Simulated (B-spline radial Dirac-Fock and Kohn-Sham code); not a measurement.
# Compton profile of Th⁶⁴⁺

System: Th⁶⁴⁺ in the configuration 1s2 2s2 2p6 3s2 3p6 3d8.

Input of the calculation (task.json; shells as n, l, electrons):

```json
{"items": [{
  "Z": 90,
  "q": 64,
  "cfg": [[1, 0, 2], [2, 0, 2], [2, 1, 6], [3, 0, 2], [3, 1, 6], [3, 2, 8]],
  "A": 232,
  "rrms": 5.7848,
  "do": ["scatter"],
  "s": [0.0, 0.05, 0.1, 0.15, 0.2, 0.25, 0.3, 0.35, 0.4, 0.45, 0.5, 0.6, 0.7, 0.8, 0.9, 1.0, 1.1, 1.2, 1.4, 1.6, 1.8, 2.0, 2.5, 3.0, 3.5, 4.0, 5.0, 6.0],
  "pz": [0, 0.1, 0.2, 0.3, 0.4, 0.5, 0.6, 0.8, 1.0, 1.2, 1.4, 1.6, 1.8, 2.0, 2.5, 3.0, 4.0, 5.0, 7.0, 10.0, 15.0, 20.0, 30.0, 40.0, 60.0, 100.0],
  "hv_scatter": [2000, 5000, 8047.8, 10000, 20000, 200000, 500000, 1000000]
}]}
```

Launch: `python xray_run.py task.json out`

Model: the impulse approximation on configuration-average Dirac-Fock orbitals. Program: a radial finite-basis atomic code. pz is in atomic units of momentum; subshell profiles are per electron, for a selection of subshells; open shells are spread over both j values by their weights.

| pz | J total | J 3s1/2 | J 3p3/2 | J 3d5/2 |
| --- | --- | --- | --- | --- |
| 0 | 0.6825 | 0.0575 | 0.0369 | 0.0245 |
| 1 | 0.6804 | 0.0566 | 0.0369 | 0.0245 |
| 1.2 | 0.6795 | 0.0561 | 0.0369 | 0.0245 |
| 1.4 | 0.6785 | 0.0557 | 0.0369 | 0.0245 |
| 1.6 | 0.6772 | 0.0551 | 0.0369 | 0.0245 |
| 1.8 | 0.6758 | 0.0545 | 0.0369 | 0.0245 |
| 2 | 0.6743 | 0.0539 | 0.0369 | 0.0245 |
| 2.5 | 0.6696 | 0.0519 | 0.0368 | 0.0245 |
| 3 | 0.6640 | 0.0497 | 0.0367 | 0.0245 |
| 4 | 0.6495 | 0.0443 | 0.0362 | 0.0245 |
| 5 | 0.6311 | 0.0384 | 0.0353 | 0.0245 |
| 7 | 0.5833 | 0.0263 | 0.0320 | 0.0242 |
| 10 | 0.4924 | 0.0127 | 0.0237 | 0.0230 |
| 15 | 0.3360 | 0.00509 | 0.00951 | 0.0177 |
| 20 | 0.2200 | 0.00474 | 0.00307 | 0.0110 |
| 30 | 0.1010 | 0.00231 | 0.00176 | 0.00293 |
| 40 | 0.05163 | 0.000550 | 0.00132 | 0.000698 |
| 60 | 0.01778 | 0.000153 | 0.000349 | 5.09e-05 |
| 100 | 0.004235 | 8.59e-05 | 2.45e-05 | < 1e-6 |

J(0) = 0.6825. The 3p3/2 subshell gives the largest part, 22 %.

Mean momentum ⟨p⟩ by subshell (a.u.): 1s1/2 107, 2s1/2 38.2, 2p1/2 49.5, 2p3/2 40.5, 3s1/2 19.7, 3p1/2 23.4, 3p3/2 20.8, 3d3/2 24.8, 3d5/2 23.9.
